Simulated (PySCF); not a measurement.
C₉H₁₁BO₂.
Atom-mapped SMILES: `[CH3:1][CH2:2][CH2:3][c:4]1[cH:5][cH:6][c:7]2[c:8]([cH:9]1)[O:10][BH:11][O:12]2` (hydrogens: H13, H14, H15 on C1; H16, H17 on C2; H18, H19 on C3; H20 on C5; H21 on C6; H22 on C9; H23 on B11)

A GFN2-xTB structure was refined with PBE0-D3(BJ)/def2-SVP geometry optimisation, gas phase in PySCF. Its GFN2-xTB values:

```
 coordinate  GFN2-xTB
     C1–H13   1.087 Å
     C2–H16   1.092 Å
      C3–C4   1.502 Å
     C3–H18   1.092 Å
      C4–C5   1.394 Å
      C4–C9   1.391 Å
      C5–C6   1.386 Å
     C5–H20   1.080 Å
     C6–H21   1.078 Å
      C7–C8   1.400 Å
     C7–O12   1.361 Å
     C8–O10   1.361 Å
     C9–H22   1.078 Å
    O10–B11   1.373 Å
    B11–O12   1.372 Å
    B11–H23   1.158 Å
   C1–C2–C3    112.2°
   C2–C3–C4    111.2°
   C5–C4–C9    120.2°
   C6–C7–C8    121.2°
  C6–C7–O12    130.2°
   C7–C8–C9    121.7°
  C8–C7–O12    108.6°
  C9–C8–O10    129.7°
C1–C2–C3–C4      -66°
C2–C3–C4–C5      -80°
```

Question: How do these coordinates change at the PBE0-D3(BJ)/def2-SVP level?

Answer: 
```tsv
coordinate	PBE0-D3(BJ)/def2-SVP (Å or °)	change
B11–H23	1.195	+0.037
C9–H22	1.092	+0.014
C1–H13	1.100	+0.013
C5–H20	1.093	+0.013
C6–H21	1.091	+0.013
C4–C9	1.404	+0.013
C5–C6	1.398	+0.012
C4–C5	1.405	+0.011
C2–H16	1.103	+0.011
C3–H18	1.102	+0.010
C7–C8	1.393	-0.007
O10–B11	1.379	+0.006
C7–O12	1.367	+0.006
B11–O12	1.378	+0.006
C8–O10	1.366	+0.005
C3–C4	1.507	+0.005
C2–C3–C4	113.5	+2.3
C1–C2–C3	114.0	+1.8
C6–C7–O12	129.6	-0.6
C9–C8–O10	129.1	-0.6
C5–C4–C9	119.6	-0.6
C7–C8–C9	122.1	+0.4
C6–C7–C8	121.5	+0.3
C8–C7–O12	108.9	+0.3
C1–C2–C3–C4	-62	+4
C2–C3–C4–C5	-79	+1
```

The energy falls by 1.8 kcal/mol over 9 energy and gradient evaluations, the largest force component goes from 0.0169 to 3.6e-04 Eh/bohr, and the atoms move by 0.085 Å rms after alignment. The bond that changes most is B11–H23 (ring boron to B–H hydrogen), which lengthens by 0.037 Å. Bonds longer at the end by more than 0.005 Å: 18 of 24; shorter: 1. Rotational constants go from 2160, 585.3, 510.5 to 2165, 570.2, 501.8 MHz.

The run used 223 basis functions and 61 SCF cycles in all. Cost: about 7 min of CPU time on one thread; the machine was shared, so the figure is rough.

Stationary, but not proved a minimum. One conformer, not necessarily the lowest.

The values belong to the conformer `[CH3:1][CH2:2][CH2:3][c:4]1[cH:5][cH:6][c:7]2[c:8]([cH:9]1)[O:10][BH:11][O:12]2`: C1–C2–C3–C4 -62°, C2–C3–C4–C5 -79°.
